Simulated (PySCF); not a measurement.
Spinor energies of Db⁴⁺ (dubnium, charge +4)

Start: [Rn] 5f14 6d1; 6d5/2 filled at m_j = +5/2. Calculated with PySCF 2.14 in dyall-v2z (26s23p16d12f, 259 functions): generalised Hartree-Fock with the X2C-1e Hamiltonian and a Gaussian nucleus; one run each with spin-orbit coupling (SO) screened by Boettger's factors, then bare. This is a chosen level, not necessarily the ground level.

```
spinor shell  electrons  ε, screened SO (eV)  ε, bare SO (eV)  weight of nominal j (bare SO)  rms radius, bare SO (bohr)
       1s1/2          2            -161762.3        -161752.1                          1.000                      0.0123
       2s1/2          2             -32126.1         -32122.6                          1.000                      0.0500
       2p1/2          2             -31117.0         -31284.4                          1.000                      0.0410
       2p3/2          4             -23563.2         -23530.3                          1.000                      0.0527
       3s1/2          2              -8572.6          -8571.4                          1.000                       0.128
       3p1/2          2              -8107.1          -8145.8                          1.000                       0.121
       3p3/2          4              -6291.2          -6282.9                          1.000                       0.143
       3d3/2          4              -5587.0          -5609.6                          1.000                       0.123
       3d5/2          6              -5249.6          -5235.7                          1.000                       0.129
       4s1/2          2              -2432.1          -2431.7                          1.000                       0.273
       4p1/2          2              -2211.5          -2222.3                          1.000                       0.270
       4p3/2          4              -1702.2          -1699.8                          1.000                       0.312
       4d3/2          4              -1360.9          -1366.9                          1.000                       0.306
       4f5/2          6              -819.63          -824.85                          1.000                       0.298
       4f7/2          8              -794.39          -790.40                          1.000                       0.304
       5s1/2          2              -632.68          -632.59                          1.000                       0.550
       5p1/2          2              -536.91          -539.89                          1.000                       0.564
       5p3/2          4              -400.72          -400.07                          1.000                       0.651
       5d3/2          4              -259.83          -261.31                          1.000                       0.705
       5d5/2          6              -238.98          -238.11                          1.000                       0.737
       6s1/2          2              -137.41          -137.42                          1.000                        1.19
       6p1/2          2              -103.77          -104.35                          1.000                        1.28
       6p3/2          4              -78.526          -78.458                          0.950                        1.51
       5f5/2          6              -75.932          -76.752                          0.967                       0.966
       5f7/2          8              -72.300          -71.730                          0.999                       0.982
       6d5/2          1              -42.563          -42.501                          1.000                        2.14
```

Where does 4d5/2 lie, and what is the 4d spin-orbit splitting (bare SO)?

At -1267.5 eV, 99.348 eV above 4d3/2.

```csv
quantity,screened SO,bare SO
E (hartree),-39665.75332,-39677.19393
M_J,5/2,5/2
⟨J²⟩,8.755,8.755
⟨L²⟩,6.793,6.845
⟨S²⟩,1.549,1.601
```

Each row is a mean over spinors that exchange with the open shell spreads, by up to 3.107 eV (6p3/2).

Breit and QED terms are absent; they matter most for the inner s and p1/2 levels.

Densities and radii are taken from the X2C orbitals without a picture-change correction, which distorts them close to the nucleus.

Of two timed runs behind this, the shorter needed 24 s of wall time and the longer 26 s, on 8 threads of Intel Xeon 6975P-C. The hosts were shared with other jobs, which can slow a run. Work shared with other runs, such as the integrals, isn't counted.
